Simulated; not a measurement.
Harmonic frequencies (cm⁻¹) at PBE0-D4/def2-TZVP from the program: 200, 379, 488, 506, 605, 684, 884, 2014, 3960.

Each molecule was computed in one conformer, which needn't be the lowest.

**Question.** Which molecule is it?
A. `[OH][AlH2]`
B. `[NH2][Al]([Br])[Br]`
C. `[OH][AlH][Cl]`
D. `[OH][AlH][OH]`

**Answer.** C.

Wall times of runs on species here: PBE0-D4/def2-TZVP vibrational analysis (4 runs), 11 s to 3.2 min each. They ran on 2 to 4 threads of AMD EPYC or Intel Xeon 6975P-C (where recorded). Some shared hosts; development build.
